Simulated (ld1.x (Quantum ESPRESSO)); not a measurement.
Pseudopotential generation for curium (Cm): RRKJ, LDA (PZ), scalar-relativistic.

Input for ld1.x (Quantum ESPRESSO) 7.5:

```
&input
   title='Cm', zed=96., rel=1, dft='PZ', iswitch=3,
   config='[Rn] 5f7 6d1 7s0 7p0',
   nld=4, rlderiv=2.65, eminld=-7.0, emaxld=5.0, deld=0.02
 /
 &inputp
   pseudotype=2, tm=.false., lloc=2,
   nlcc=.false.,
   file_pseudopw='Cm.UPF', file_wfcaegen='ae.wfc', file_wfcncgen='nc.wfc', file_beta='beta', file_chi='chi'
 /
4
6S  1  0   2.00   0.00  2.20  2.20  0.0
6P  2  1   6.00   0.00  2.35  2.35  0.0
5F  4  3   7.00   0.00  0.90  0.90  0.0
6D  3  2   1.00   0.00  2.45  2.45  0.0
 &test
   configts(1)='5f7 6s2 6p6 6d1 7s0 7p0'
 /
```

Command:

```bash
ld1.x < Cm.in > Cm.out
```

Resulting log (shortened: banner, matrices, multipoles, cross overlaps and the repeated all-electron block are left out):

```
Program LD1 v.7.5
     --------------------------- All-electron run ----------------------------

     Cm
     scalar relativistic calculation

     atomic number is 96.00
     dft =PZ   lsd =0 sic =0 latt =0  beta=0.20 tr2=1.0E-14
     Exchange-correlation= PZ
                           (   1   1   0   0   0   0   0)
     mesh =1295 r(mesh) = 100.54967 a.u. xmin = -7.00 dx = 0.01250
     1 Ry =  13.60569312 eV, c = 137.03599908

     n l     nl                  e(Ry)          e(Ha)          e(eV)
     1 0     1S 1( 2.00)     -9474.3678     -4737.1839   -128905.3413
     2 0     2S 1( 2.00)     -1801.9990      -900.9995    -24517.4456
     2 1     2P 1( 6.00)     -1472.4877      -736.2438    -20034.2152
     3 0     3S 1( 2.00)      -462.1300      -231.0650     -6287.5987
     3 1     3P 1( 6.00)      -371.6868      -185.8434     -5057.0559
     4 0     4S 1( 2.00)      -121.5824       -60.7912     -1654.2124
     4 1     4P 1( 6.00)       -92.1155       -46.0578     -1253.2958
     3 2     3D 1(10.00)      -298.7064      -149.3532     -4064.1076
     5 0     5S 1( 2.00)       -28.5512       -14.2756      -388.4583
     5 1     5P 1( 6.00)       -19.2140        -9.6070      -261.4202
     4 2     4D 1(10.00)       -64.3862       -32.1931      -876.0191
     6 0     6S 1( 2.00)        -5.1675        -2.5838       -70.3075
     5 2     5D 1(10.00)        -9.9247        -4.9623      -135.0321
     4 3     4F 1(14.00)       -35.6217       -17.8108      -484.6578
     6 1     6P 1( 6.00)        -2.9437        -1.4719       -40.0514
     5 3     5F 1( 7.00)        -1.5356        -0.7678       -20.8925
     6 2     6D 1( 1.00)        -1.0875        -0.5438       -14.7965
     7 0     7S 1( 0.00)        -1.1876        -0.5938       -16.1585
     7 1     7P 1( 0.00)        -0.7759        -0.3879       -10.5565

     final scf error:  9.3E-15 reached in  31 iterations

     Etot =  -62419.258037 Ry,  -31209.629019 Ha, -849257.269817 eV

     Ekin =   74966.416532 Ry,   37483.208266 Ha, 1019970.057869 eV
     Encl = -159361.484612 Ry,  -79680.742306 Ha,-2168223.455258 eV
     Eh   =   22964.912895 Ry,   11482.456448 Ha,  312453.557447 eV
     Exc  =    -989.102852 Ry,    -494.551426 Ha,  -13457.429875 eV

     normalization and overlap integrals

     s(1S/1S) =  1.000000  <r> =   0.0128  <r2> =    0.0002  r(max) =   0.0075
     s(2S/2S) =  1.000000  <r> =   0.0537  <r2> =    0.0034  r(max) =   0.0450
     s(2P/2P) =  1.000000  <r> =   0.0507  <r2> =    0.0032  r(max) =   0.0392
     s(3S/3S) =  1.000000  <r> =   0.1386  <r2> =    0.0220  r(max) =   0.1285
     s(3P/3P) =  1.000000  <r> =   0.1439  <r2> =    0.0241  r(max) =   0.1318
     s(4S/4S) =  1.000000  <r> =   0.2988  <r2> =    0.1007  r(max) =   0.2860
     s(4P/4P) =  1.000000  <r> =   0.3240  <r2> =    0.1191  r(max) =   0.3082
     s(3D/3D) =  1.000000  <r> =   0.1312  <r2> =    0.0201  r(max) =   0.1079
     s(5S/5S) =  1.000000  <r> =   0.6123  <r2> =    0.4191  r(max) =   0.5831
     s(5P/5P) =  1.000000  <r> =   0.6921  <r2> =    0.5376  r(max) =   0.6526
     s(4D/4D) =  1.000000  <r> =   0.3353  <r2> =    0.1292  r(max) =   0.3082
     s(6S/6S) =  1.000000  <r> =   1.3415  <r2> =    2.0102  r(max) =   1.2345
     s(5D/5D) =  1.000000  <r> =   0.8044  <r2> =    0.7347  r(max) =   0.7303
     s(4F/4F) =  1.000000  <r> =   0.3276  <r2> =    0.1250  r(max) =   0.2653
     s(6P/6P) =  1.000000  <r> =   1.6711  <r2> =    3.1404  r(max) =   1.4891
     s(5F/5F) =  1.000000  <r> =   1.2169  <r2> =    1.8107  r(max) =   0.9145
     s(6D/6D) =  1.000000  <r> =   2.5921  <r2> =    7.7120  r(max) =   2.1397
     s(7S/7S) =  1.000000  <r> =   3.2756  <r2> =   11.9405  r(max) =   2.9614
     s(7P/7P) =  1.000000  <r> =   4.2371  <r2> =   20.0101  r(max) =   3.8503

     ------------------------ End of All-electron run ------------------------

     --------------------- Generating NC pseudopotential ---------------------

      Generating local pot.: lloc=2, matching radius rcloc =   2.4500

      Wfc   6S  rcut= 2.194  Estimated cut-off energy=       28.35 Ry
      This function has    0 nodes for 0 < r <    2.194

      Wfc   6P  rcut= 2.365  Estimated cut-off energy=       32.77 Ry
      This function has    0 nodes for 0 < r <    2.365

      Wfc   5F  rcut= 0.892  Estimated cut-off energy=      365.30 Ry
      This function has    0 nodes for 0 < r <    0.892

     ------------------- End of pseudopotential generation -------------------

     Computing logarithmic derivative in   2.66291
     Computing logarithmic derivative in   2.66291
     Computing the partial wave expansion
     R is outside the sphere for l=    0 j= 0.00
     R is outside the sphere for l=    1 j= 0.00
       no projector for channel:   2
     R is outside the sphere for l=    3 j= 0.00

     ---------------------- Testing the pseudopotential ----------------------

     Cm
     scalar relativistic calculation

     atomic number is 96.00   valence charge is 18.00
     dft =PZ   lsd =0 sic =0 latt =0  beta=0.20 tr2=1.0E-14
     mesh =1295 r(mesh) = 100.54967 xmin = -7.00 dx = 0.01250

     n l     nl             e AE (Ry)        e PS (Ry)    De AE-PS (Ry)
     4 3     5F   1( 7.00)       -1.53557       -1.53557        0.00000
     1 0     6S   1( 2.00)       -5.16750       -5.16750       -0.00000
     2 1     6P   1( 6.00)       -2.94372       -2.94372        0.00000
     3 2     6D   1( 1.00)       -1.08752       -1.08752       -0.00000
     2 0     7S   1( 0.00)       -1.18763       -1.28106        0.09343  !
     3 1     7P   1( 0.00)       -0.77589       -0.78438        0.00849  !

     eps = 5.8E-15  iter = 10

     Etot =  -62419.258037 Ry,  -31209.629019 Ha, -849257.269817 eV
     Etotps =  -190.718089 Ry,     -95.359044 Ha,   -2594.851787 eV

     Ekin =     124.710413 Ry,      62.355206 Ha,    1696.771606 eV
     Encl =    -362.656658 Ry,    -181.328329 Ha,   -4934.195194 eV
     Ehrt =     156.759337 Ry,      78.379669 Ha,    2132.819436 eV
     Ecxc =     -18.862299 Ry,      -9.431149 Ha,    -256.634647 eV
     Epseu=     -90.668882 Ry,     -45.334441 Ha,   -1233.612989 eV

     ---------------------- End of pseudopotential test ----------------------
```

Generation and configuration tests took about 2.7 s on one core of a shared server CPU.

Transferability test of the new file with ld1.x, input:

```
&input
   title='Cm', zed=96., rel=1, dft='PZ', iswitch=2,
   config='[Rn] 5f7 6d1 7s0 7p0'
 /
 &test
   file_pseudo='Cm.UPF', nconf=10,
   configts(1)='5f7 6s2 6p6 6d1 7s0 7p0',
   configts(2)='5f7 6s2 6p6 6d1 7s2 7p0',
   configts(3)='5f7 6s2 6p6 6d1 7s1 7p0',
   configts(4)='5f7 6s2 6p6 6d0 7s0 7p0',
   configts(5)='5f8 6s2 6p6 6d0 7s1 7p0',
   configts(6)='5f7 6s2 6p6 6d0 7s2 7p0',
   configts(7)='5f7 6s2 6p6 6d1.5 7s1.5 7p0',
   configts(8)='5f6 6s2 6p6 6d1 7s2 7p0',
   configts(9)='5f7 6s2 6p6 6d1 7s0 7p0', lsdts(9)=1,
   configts(10)='5f7 6s2 6p6 6d1 7s2 7p0', lsdts(10)=1
 /
```

```bash
ld1.x < Cm.test.in > Cm.test.out
```

Pseudopotential blocks of its output, shortened (energy terms left out; the distinct warnings before each block abridged to one line each):

```
     ---------------------- Testing the pseudopotential ----------------------

     n l     nl             e AE (Ry)        e PS (Ry)    De AE-PS (Ry)
     4 3     5F   1( 7.00)       -1.53557       -1.53557        0.00000
     1 0     6S   1( 2.00)       -5.16750       -5.16750       -0.00000
     2 1     6P   1( 6.00)       -2.94372       -2.94372        0.00000
     3 2     6D   1( 1.00)       -1.08752       -1.08752       -0.00000
     2 0     7S   1( 0.00)       -1.18763       -1.28106        0.09343  !
     3 1     7P   1( 0.00)       -0.77589       -0.78438        0.00849  !

     eps = 2.3E-15  iter = 19

     Etot =  -62419.258037 Ry,  -31209.629019 Ha, -849257.269816 eV
     Etotps =  -190.718089 Ry,     -95.359045 Ha,   -2594.851794 eV

     ---------------------- End of pseudopotential test ----------------------

          ---------------------- Testing the pseudopotential ----------------------

     n l     nl             e AE (Ry)        e PS (Ry)    De AE-PS (Ry)
     4 3     5F   1( 7.00)       -0.50846       -0.43685       -0.07161  !
     1 0     6S   1( 2.00)       -4.13618       -4.06944       -0.06674  !
     2 1     6P   1( 6.00)       -1.91822       -1.86320       -0.05502  !
     3 2     6D   1( 1.00)       -0.16025       -0.12920       -0.03105  !
     2 0     7S   1( 2.00)       -0.34622       -0.37598        0.02976  !
     3 1     7P   1( 0.00)       -0.08698       -0.07644       -0.01055  !

     eps = 4.8E-15  iter = 18

     Etot =  -62420.767142 Ry,  -31210.383571 Ha, -849277.802241 eV
     Etotps =  -192.340215 Ry,     -96.170107 Ha,   -2616.921939 eV
     dEtot_ae =      -1.509105 Ry
     dEtot_ps =      -1.622126 Ry,   Delta E=       0.113020 Ry

     ---------------------- End of pseudopotential test ----------------------

          ---------------------- Testing the pseudopotential ----------------------

     n l     nl             e AE (Ry)        e PS (Ry)    De AE-PS (Ry)
     4 3     5F   1( 7.00)       -0.98611       -0.94162       -0.04449  !
     1 0     6S   1( 2.00)       -4.61539       -4.57406       -0.04133  !
     2 1     6P   1( 6.00)       -2.39601       -2.36214       -0.03387  !
     3 2     6D   1( 1.00)       -0.59509       -0.57380       -0.02129  !
     2 0     7S   1( 1.00)       -0.74886       -0.80242        0.05356  !
     3 1     7P   1( 0.00)       -0.41379       -0.40600       -0.00778  !

     eps = 1.1E-15  iter = 17

     Etot =  -62420.224297 Ry,  -31210.112148 Ha, -849270.416450 eV
     Etotps =  -191.756568 Ry,     -95.878284 Ha,   -2608.981014 eV
     dEtot_ae =      -0.966260 Ry
     dEtot_ps =      -1.038479 Ry,   Delta E=       0.072219 Ry

     ---------------------- End of pseudopotential test ----------------------

          ---------------------- Testing the pseudopotential ----------------------

     n l     nl             e AE (Ry)        e PS (Ry)    De AE-PS (Ry)
     4 3     5F   1( 7.00)       -2.27468       -2.27090       -0.00379
     1 0     6S   1( 2.00)       -5.91299       -5.90946       -0.00353
     2 1     6P   1( 6.00)       -3.66985       -3.66955       -0.00030
     3 2     6D   1( 0.00)       -1.71638       -1.71744        0.00105
     2 0     7S   1( 0.00)       -1.71924       -1.84623        0.12699  !
     3 1     7P   1( 0.00)       -1.21188       -1.22717        0.01529  !

     eps = 1.4E-15  iter = 14

     Etot =  -62417.862032 Ry,  -31208.931016 Ha, -849238.276205 eV
     Etotps =  -189.321062 Ry,     -94.660531 Ha,   -2575.844267 eV
     dEtot_ae =       1.396005 Ry
     dEtot_ps =       1.397027 Ry,   Delta E=      -0.001023 Ry

     ---------------------- End of pseudopotential test ----------------------

          ---------------------- Testing the pseudopotential ----------------------

     n l     nl             e AE (Ry)        e PS (Ry)    De AE-PS (Ry)
     4 3     5F   1( 8.00)       -0.71261       -0.67376       -0.03885  !
     1 0     6S   1( 2.00)       -4.36719       -4.32338       -0.04381  !
     2 1     6P   1( 6.00)       -2.20556       -2.17833       -0.02723  !
     3 2     6D   1( 0.00)       -0.50901       -0.49483       -0.01419  !
     2 0     7S   1( 1.00)       -0.69442       -0.73163        0.03721  !
     3 1     7P   1( 0.00)       -0.38434       -0.37544       -0.00890  !

     eps = 9.5E-15  iter = 20

     Etot =  -62420.523219 Ry,  -31210.261610 Ha, -849274.483495 eV
     Etotps =  -192.027804 Ry,     -96.013902 Ha,   -2612.671367 eV
     dEtot_ae =      -1.265182 Ry
     dEtot_ps =      -1.309714 Ry,   Delta E=       0.044532 Ry

     ---------------------- End of pseudopotential test ----------------------

          ---------------------- Testing the pseudopotential ----------------------

     n l     nl             e AE (Ry)        e PS (Ry)    De AE-PS (Ry)
     4 3     5F   1( 7.00)       -1.08485       -0.98980       -0.09506  !
     1 0     6S   1( 2.00)       -4.71766       -4.62903       -0.08863  !
     2 1     6P   1( 6.00)       -2.49063       -2.42022       -0.07041  !
     3 2     6D   1( 0.00)       -0.65729       -0.61399       -0.04330  !
     2 0     7S   1( 2.00)       -0.79243       -0.83119        0.03875  !
     3 1     7P   1( 0.00)       -0.44052       -0.42179       -0.01873  !

     eps = 1.7E-15  iter = 12

     Etot =  -62420.368827 Ry,  -31210.184414 Ha, -849272.382887 eV
     Etotps =  -191.979652 Ry,     -95.989826 Ha,   -2612.016234 eV
     dEtot_ae =      -1.110790 Ry
     dEtot_ps =      -1.261563 Ry,   Delta E=       0.150773 Ry

     ---------------------- End of pseudopotential test ----------------------

          ---------------------- Testing the pseudopotential ----------------------

     n l     nl             e AE (Ry)        e PS (Ry)    De AE-PS (Ry)
     4 3     5F   1( 7.00)       -0.47912       -0.42922       -0.04990  !
     1 0     6S   1( 2.00)       -4.10533       -4.05923       -0.04610  !
     2 1     6P   1( 6.00)       -1.88975       -1.85130       -0.03845  !
     3 2     6D   1( 1.50)       -0.14521       -0.12373       -0.02149  !
     2 0     7S   1( 1.50)       -0.33649       -0.37307        0.03658  !
     3 1     7P   1( 0.00)       -0.08461       -0.07811       -0.00650  !

     eps = 3.4E-15  iter = 17

     Etot =  -62420.672912 Ry,  -31210.336456 Ha, -849276.520178 eV
     Etotps =  -192.216157 Ry,     -96.108078 Ha,   -2615.234045 eV
     dEtot_ae =      -1.414875 Ry
     dEtot_ps =      -1.498068 Ry,   Delta E=       0.083192 Ry

     ---------------------- End of pseudopotential test ----------------------

          ---------------------- Testing the pseudopotential ----------------------

     n l     nl             e AE (Ry)        e PS (Ry)    De AE-PS (Ry)
     4 3     5F   1( 6.00)       -1.38344       -1.26804       -0.11541  !
     1 0     6S   1( 2.00)       -4.97542       -4.88177       -0.09366  !
     2 1     6P   1( 6.00)       -2.68385       -2.59940       -0.08445  !
     3 2     6D   1( 1.00)       -0.74481       -0.68748       -0.05733  !
     2 0     7S   1( 2.00)       -0.83935       -0.89800        0.05866  !
     3 1     7P   1( 0.00)       -0.46273       -0.44370       -0.01903  !

     eps = 9.5E-15  iter = 15

     Etot =  -62419.832881 Ry,  -31209.916441 Ha, -849265.090970 eV
     Etotps =  -191.502618 Ry,     -95.751309 Ha,   -2605.525855 eV
     dEtot_ae =      -0.574844 Ry
     dEtot_ps =      -0.784529 Ry,   Delta E=       0.209685 Ry

     ---------------------- End of pseudopotential test ----------------------

          Warning: n=1, l=0 expected 0 nodes, found 1
     ---------------------- Testing the pseudopotential ----------------------

     n l     nl             e AE (Ry)        e PS (Ry)    De AE-PS (Ry)
     4 3     5F   1( 7.00)       -1.63312       -1.71078        0.07766  !
     1 0     6S   1( 1.00)       -5.26253       -5.31467        0.05214  !
     2 1     6P   1( 3.00)       -3.01939       -3.04300        0.02361  !
     3 2     6D   1( 1.00)       -1.13037       -1.13012       -0.00025
     2 0     7S   1( 0.00)       -1.21620       -1.32567        0.10947  !
     3 1     7P   1( 0.00)       -0.79249       -0.80485        0.01235  !
     4 3     5F   2( 0.00)       -1.35446       -1.12161       -0.23285  !
     1 0     6S   2( 1.00)       -4.99382       -4.82233       -0.17150  !
     2 1     6P   2( 3.00)       -2.80751       -2.72898       -0.07852  !
     3 2     6D   2( 0.00)       -1.01059       -1.00108       -0.00952  !
     2 0     7S   2( 0.00)       -1.13185       -1.17661        0.04476  !
     3 1     7P   2( 0.00)       -0.73724       -0.73234       -0.00490

     eps = 9.2E-15  iter = 16

     Etot =  -62419.772920 Ry,  -31209.886460 Ha, -849264.275152 eV
     Etotps =  -191.741392 Ry,     -95.870696 Ha,   -2608.774534 eV
     dEtot_ae =      -0.514883 Ry
     dEtot_ps =      -1.023302 Ry,   Delta E=       0.508420 Ry

     ---------------------- End of pseudopotential test ----------------------

          ---------------------- Testing the pseudopotential ----------------------

     n l     nl             e AE (Ry)        e PS (Ry)    De AE-PS (Ry)
     4 3     5F   1( 7.00)       -0.59846       -0.60688        0.00841  !
     1 0     6S   1( 1.00)       -4.22440       -4.21364       -0.01076  !
     2 1     6P   1( 3.00)       -1.98669       -1.95994       -0.02676  !
     3 2     6D   1( 1.00)       -0.18908       -0.16061       -0.02848  !
     2 0     7S   1( 1.00)       -0.36383       -0.40825        0.04442  !
     3 1     7P   1( 0.00)       -0.09335       -0.08525       -0.00810  !
     4 3     5F   2( 0.00)       -0.32606       -0.09782       -0.22824  !
     1 0     6S   2( 1.00)       -3.96014       -3.73267       -0.22747  !
     2 1     6P   2( 3.00)       -1.78294       -1.65782       -0.12512  !
     3 2     6D   2( 0.00)       -0.10810       -0.07815       -0.02994  !
     2 0     7S   2( 1.00)       -0.31296       -0.31413        0.00117
     3 1     7P   2( 0.00)       -0.07451       -0.06238       -0.01213  !

     eps = 9.1E-16  iter = 19

     Etot =  -62421.263325 Ry,  -31210.631663 Ha, -849284.553156 eV
     Etotps =  -193.322253 Ry,     -96.661126 Ha,   -2630.283248 eV
     dEtot_ae =      -2.005288 Ry
     dEtot_ps =      -2.604164 Ry,   Delta E=       0.598875 Ry

     ---------------------- End of pseudopotential test ----------------------
```
